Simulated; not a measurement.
The numbers below are computed, except where a source is named.
Task: The mean radii <r> (bohr) of the occupied orbitals of an atom or ion are listed with their occupations. Code: a radial shooting solver on a logarithmic mesh with Libxc functionals. Model: scalar-relativistic Kohn-Sham, BLYP, spin-polarised, spherical densities, finite nucleus; Fermi nuclear charge, rms radius of each element as measured or else 0.836 A^(1/3) + 0.57 fm.

| orbital | occ. | <r> |
|---|---|---|
| 1s | 2 | 0.01457 |
| 2s | 2 | 0.06121 |
| 2p | 6 | 0.05639 |
| 3s | 2 | 0.1579 |
| 3p | 6 | 0.1611 |
| 3d | 10 | 0.1463 |
| 4s | 2 | 0.3440 |
| 4p | 6 | 0.3687 |
| 4d | 10 | 0.3843 |
| 4f | 14 | 0.3877 |
| 5s | 2 | 0.7316 |
| 5p | 6 | 0.8255 |
| 5d | 10 | 0.9961 |
| 6s | 2 | 1.674 |
| 6p | 6 | 2.100 |
| 7s | 2 | 4.735 |

Name the element and its charge. Open shells, if any, are filled with parallel spins first.

Result: Z = 88, radium, charge 0: Ra in [Rn] 7s2. The 1s radius gives Z: for a bare nucleus <r> = (2 gamma + 1)/(2Z) with gamma = sqrt(1 - (Z/c)^2), 0.01439 bohr for Z = 88, and screening makes it slightly larger (0.01457 here). The occupations add up to 88, and the charge is Z minus that.

Timing: the run behind this took 4 s of wall time on one thread (processor not recorded).
